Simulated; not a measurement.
Results of a calculation; reference values are marked as such.
Initial-state core-level shifts of the lawrencium ion Lr+ when its valence configuration changes from [Rn] 5f14 7s2. Level of theory: Dirac Kohn-Sham, BLYP, spin-unpolarised, spherical densities, finite nucleus; open shells fill j = l - 1/2 first; Fermi nuclear charge, rms radius 5.95 fm (estimated from 0.836 A^(1/3) + 0.57 fm) (a radial shooting solver on a logarithmic mesh with Libxc functionals). Shifts are changes of the shell-averaged eigenvalues in eV (positive: less bound); the change of the density at the nucleus, which sets a Mossbauer isomer shift, is in e/bohr^3, on a base of 1.575e+07.

| valence | 3d | 4f | 6s | 6p | density at nucleus |
|---|---|---|---|---|---|
| 5f13.5 7s2 7p0.5 | -4.629 | -4.632 | -3.555 | -2.950 | +270 |
| 5f13 6d1 7s2 | -6.494 | -6.506 | -4.166 | -3.140 | +362 |
| 5f12 6d2 7s2 | -13.228 | -13.228 | -8.162 | -6.085 | +740 |
| 5f11 6d3 7s2 | -20.213 | -20.176 | -12.037 | -8.894 | +1132 |
| 5f12.5 7s2 7p1.5 | -14.328 | -14.311 | -10.681 | -8.796 | +867 |
| 5f13 7s2 7p1 | -9.409 | -9.407 | -7.118 | -5.882 | +560 |
| 5f14 6d1 7s1 | +1.370 | +1.363 | +1.468 | +1.347 | -527 |
| 5f11 6d3 7s1 7p1 | -21.297 | -21.264 | -13.109 | -9.936 | +608 |
| 5f11 6d3 7p2 | -22.340 | -22.312 | -14.141 | -10.936 | +52 |

Cost: 10 timed runs behind this took 0.17 to 0.22 s of wall time each (median 0.2 s), on one thread (processor not recorded).
